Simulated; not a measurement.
The numbers below are computed, except where a source is named.
Q: The table gives one normalised radial function P(r) = r R(r) of Np3+ in [Rn] 5f4 (r in bohr). Level of theory: scalar-relativistic Kohn-Sham, B86b exchange with PBE correlation, spin-polarised, spherical densities, finite nucleus; open shells are filled with parallel spins first (spin-orbit coupling, left out, can overturn this in heavy ions); Fermi nuclear charge, rms radius 5.7436 fm (a radial shooting solver on a logarithmic mesh with Libxc functionals).

r,P
0.001156,0.0000
0.001838,0.0001
0.0029,0.0005
0.004575,0.0015
0.007218,0.0050
0.01139,0.0158
0.01797,0.0471
0.02858,0.1287
0.04509,0.2885
0.07113,0.4724
0.1122,0.3899
0.1771,-0.2384
0.2816,-0.6984
0.4443,0.1698
0.701,1.2188
1.106,0.8876
1.745,0.2155
2.775,0.0141
4.379,0.0002
6.909,0.0000

Which n and l does it have? It may be an empty orbital.

A: n = 5, l = 2: the number of nodes gives n - l - 1 = 2, the rise at small r (about r^(l+1), flatter next to the nucleus through relativity) gives l, and the extent must fit the shell. The curve is that of 5d down; the table hardly tells the two spins apart. 5d down: eigenvalue -126.36 eV, 2 radial nodes at r = 0.154, 0.419 bohr, <r> = 0.860 bohr, 90 % of the charge inside 1.25 bohr.

Timing: the run behind this took 0.37 s of wall time on one thread (processor not recorded).
